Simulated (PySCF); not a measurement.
C₃H₁₀Ge₂O.
SMILES with atom numbers: `[GeH3:1][O:2][CH:3]1[CH2:4][GeH2:5][CH2:6]1` (hydrogens: H7, H8, H9 on Ge1; H10 on C3; H11, H12 on C4; H13, H14 on Ge5; H15, H16 on C6)

Geometry (PBE0-D3(BJ)/def2-SVP, Å), atoms numbered from 1 in this order:
```xyz
16
C3H10Ge2O angstrom
Ge    -2.6249    0.6993   -0.2839
O     -0.8967    1.1361   -0.1642
C      0.0943    0.1645   -0.3595
C      1.5067    0.7748   -0.3845
Ge     2.1729   -0.9181    0.3832
C      0.2299   -0.9083    0.7475
H     -3.0390   -0.1671    0.9223
H     -3.3636    2.0423   -0.2863
H     -2.8408   -0.0841   -1.5965
H     -0.0717   -0.3612   -1.3247
H      1.8502    1.1726   -1.3481
H      1.5713    1.5652    0.3802
H      2.6342   -1.9687   -0.6425
H      3.1463   -0.8616    1.5720
H     -0.3910   -1.8090    0.6463
H      0.0540   -0.4494    1.7339
```

All values: PBE0/pcSseg-1 (PySCF, non-relativistic), on one gas-phase PBE0-D3(BJ)/def2-SVP geometry that isn't relaxed in the solvent. The solvent is an IEF-PCM continuum (van der Waals radii × 1.2). Specific hydrogen bonds and non-electrostatic terms are outside this model. Spin–orbit coupling is left out although an atom past zinc is present.

```
run  E − E(gas) (kJ/mol)  HOMO (eV)  HOMO–LUMO gap (eV)  dipole (D)
gas                 0.00      -7.48                7.91        0.99
  P                -4.42      -7.45                7.95        1.15
  Q               -10.41      -7.47                8.00        1.44
```

Question: The runs were made in benzene and dimethylsulfoxide. Which run belongs to which solvent?

Answer: P = benzene, Q = dimethylsulfoxide. The dielectric constants are 2.271 (benzene), 46.83 (dimethylsulfoxide), and the energy falls further as ε rises. In this model the ground state sees the solvent through ε alone.

Question: How constant is the ratio of the lowering to (ε − 1)/(2ε + 1)?

Answer: 
```json
{"solvent": "benzene", "(ε − 1)/(2ε + 1)": "0.229", "E − E(gas) (kJ/mol)": "-4.42", "ratio (kJ/mol)": "-19.3", "polarisation term (kJ/mol)": "-4.63"}
{"solvent": "dimethylsulfoxide", "(ε − 1)/(2ε + 1)": "0.484", "E − E(gas) (kJ/mol)": "-10.41", "ratio (kJ/mol)": "-21.5", "polarisation term (kJ/mol)": "-11.83"}
```

The ratio changes by +11.7 % in size from benzene to dimethylsulfoxide. The polarisation term is half the interaction of the solute with the induced surface charges.

Hardware: an Intel Xeon at 2.50 GHz with one thread, on a shared host. Cost: 79 s wall, 1.1 GiB resident at most. This is the whole shielding run at PBE0/pcSseg-1 in dimethylsulfoxide, SCF included.
